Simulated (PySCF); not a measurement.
Ligand exchange on a metal centre used in film growth or etching (Ta OH-CH3). Isolated molecules, 0 K electronic values unless said otherwise. One relaxed conformer stands for each flexible species; it need not be the lowest.

The numbers are results of PBE-D3(BJ)/def2-TZVP // TPSS-D3(BJ)/def2-SVP run with PySCF, not measurements. All candidates: neutral, multiplicity 1. 

| Property | Value |
|---|---|
| HOMO | -5.78 eV |
| HOMO–LUMO gap | 3.81 eV |
| LUMO | -1.96 eV |

Identify which member has these values.
A. [Ta(OH)5]
B. [Ta(OH)3(CH3)2]
C. [Ta(OH)2(CH3)3]
D. [Ta(OH)(CH3)4]

C, [Ta(OH)2(CH3)3]. The others give [Ta(OH)5]: -6.89 eV, 5.11 eV, -1.77 eV; [Ta(OH)3(CH3)2]: -5.86 eV, 4.39 eV, -1.47 eV; [Ta(OH)(CH3)4]: -5.72 eV, 3.07 eV, -2.65 eV
